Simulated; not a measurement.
A set of 12 reactions (group exchange), with CCSD(T)/CBS values in kJ/mol:

```
                                                                                                        reaction     ΔE
                                                                       `N#COCF` + `C[SeH]` → `N#CC[SeH]` + `OCF`  -77.9
                                         `O=C=[N][Ge]([F])([F])[F]` + `C#N` → `N#[C][Ge]([F])([F])[F]` + `N=C=O`   49.0
                                                             `BO[SiH2]C#C` + `C=CCN` → `C#CC(N)C=C` + `BO[SiH3]`   57.6
                                                                   `C[Se]C=N` + `S=CCCS` → `C[Se]CC=S` + `N=CCS`  -14.3
                                                                   `CC(F)[SiH3]` + `CCl` → `CC([SiH3])CCl` + H–F  -66.2
                                             `FC[Se][SiH3]` + `C/C=[N]\[GeH3]` → `[SiH3][Se][GeH3]` + `C/C=N/CF`  -81.8
                                                   `C#[C][GeH2][SiH3]` + `C=CCN` → `C#CC(N)C=C` + `[SiH3][GeH3]`   33.8
                                 `FC([SiH3])Cl` + `[OH][GeH]([SH])[CH2]F` → `[OH][GeH]([SiH3])[SH]` + `FCC(F)Cl`  -46.5
                                                               `CC(=N)BCl` + `C[SiH2]N` → `N[SiH2]CBCl` + `CC=N`  -21.2
`CC(C)[O][Ti]([OH])([OH])[O]C(C)C` + `[OH][GaH][SH]` → `C[CH](C)[Ga]([OH])[SH]` + `CC(C)[O][Ti]([OH])([OH])[OH]`  -36.6
                                         `OC[SiH](O)S` + `[F][InH][SiH3]` → `O[CH2][In]([F])[SiH3]` + `O[SiH2]S`   23.1
                                                    `[F][Al]([F])[F]` + `C#CC=C` → `C=[CH][Al]([F])[F]` + `C#CF`  300.3
```

Gas-phase electronic energies from the program, PBE0-D4/def2-TZVP geometries. CBS: MP2 limit from def2 TZ/QZ plus the TZ coupled-cluster correction, frozen cores. This one scheme is used for every species. Double bonds are as drawn, so ΔE can hold a change between cis and trans. Functionals use def2-TZVPP. B3LYP here is the variant with VWN-RPA as its local correlation; programs differ in this. Elements past krypton have def2 core potentials. For Ga, Ge, In, Se, Ti outer-core shells are correlated without core-valence functions, which leaves a few kJ/mol of doubt a bond. Scalar relativity is left out up to krypton. Each species was taken in one conformer, which may not be the lowest.

(1) Give the mean, mean absolute and largest difference (level minus CCSD(T)/CBS, kJ/mol) for: PBE-D4, PBE0-D4, B3LYP-D4, B2PLYP, r2SCAN, HF/def2-TZVPP, MP2/def2-TZVPP, SCS-MP2/def2-TZVPP, CCSD/def2-TZVPP, CCSD(T)/def2-TZVPP, HF/def2-QZVPP, SCS-MP2/def2-QZVPP, HF/CBS(def2), CCSD/CBS(def2). (Estimate.)

The largest T1 diagnostic in the set is 0.021, for `CC(C)[O][Ti]([OH])([OH])[OH]` (customary mark 0.02).

CCSD(T)/CBS is a level of theory with its own doubt, and the functionals carry their triple-zeta basis error, so these figures describe this set and don't rank the functionals.

Answers

(1) Computed: 
```
             level  mean  mean absolute  largest
            PBE-D4  -2.4            7.5    -25.3
           PBE0-D4  -2.4            7.0    -20.2
          B3LYP-D4   1.2            5.3     18.8
            B2PLYP   1.9            4.0     18.5
            r2SCAN   1.3            5.9     18.8
     HF/def2-TZVPP   5.5           10.0     37.2
    MP2/def2-TZVPP  -1.0            3.0    -11.8
SCS-MP2/def2-TZVPP   1.1            2.1      3.3
   CCSD/def2-TZVPP   0.9            2.7      6.9
CCSD(T)/def2-TZVPP   0.6            2.2     -6.2
     HF/def2-QZVPP   6.0            9.7     37.3
SCS-MP2/def2-QZVPP   1.0            1.9      8.0
      HF/CBS(def2)   6.1            9.7     37.3
    CCSD/CBS(def2)   0.3            1.3      4.2
```

Wall times of runs on species here (2 to 27 atoms): PBE-D4/def2-TZVPP single point (46 runs), 0.2 to 10 s each on 2 to 10 threads, plus one NVIDIA H100 GPU for 3 of the runs; PBE0-D4/def2-TZVPP single point (46 runs), 0.15 to 9.5 s each on 2 to 10 threads, plus one NVIDIA H100 GPU for 3 of the runs; MP2/def2-QZVPP single point (39 runs), 4.2 to 45 s each on 2 to 10 threads, plus one NVIDIA H100 GPU for 3 of the runs; CCSD(T)/def2-QZVPP single point (7 runs), 0.75 to 28 s each on 2 to 4 threads, plus one NVIDIA H100 GPU for 2 of the runs; CCSD(T)/def2-TZVPP single point (46 runs), 0.25 s to 11 min each on 2 to 10 threads, plus one NVIDIA H100 GPU for 4 of the runs; PBE0-D4/def2-TZVP vibrational analysis (29 runs), 1.2 s to 3.2 min each on 2 to 4 threads. They ran on various AMD EPYC, Arm Neoverse and Intel Xeon processors (where recorded). Some hosts and some GPUs were shared, so the times are rough. The program was a development build.
